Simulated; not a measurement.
The numbers below are computed, except where a source is named.
Problem. Numerical settings for neutral thorium, [Rn] 6d2 7s2. Code: a radial shooting solver on a logarithmic mesh with Libxc functionals. Model: Dirac Kohn-Sham, PBE, spin-unpolarised, spherical densities, finite nucleus; open shells fill j = l - 1/2 first; Fermi nuclear charge, rms radius 5.7848 fm. The defaults (mesh step 0.008 in ln r, mesh end at 40 bohr or more with all orbitals vanishing there, Anderson mixing 0.5 over 9 steps, residual threshold near 1e-9 with the energy settled to 1e-9 hartree or 1e-11 of itself, here a cap of 84 iterations) give E = -26522.140 hartree and 6d3/2 at -3.263 eV in 15 iterations. Run on one thread of a shared host, so times are rough (Intel(R) Xeon(R) Platinum 8488C): 0.24 s of CPU time, 0.24 s wall, 15 iterations on 2440 mesh points. One setting is changed at a time: mesh step in ln r 0.003; mesh step in ln r 0.08; mesh step in ln r 0.012; mesh end (bohr) 8; mesh end (bohr) 400; residual threshold 1e-13; residual threshold 1e-05; mixing 0.2; linear mixing, mixing 1; linear mixing, mixing 0.2; mixing history 3; iteration cap 5. Which runs fail to converge, and which converge to a wrong energy?

Solution. Not converged within the cap: mesh step in ln r 0.08; linear mixing, mixing 1; linear mixing, mixing 0.2; iteration cap 5. Settings that end as converged yet miss the energy by more than 1 mhartree: mesh end (bohr) 8 (+0.0197 hartree).
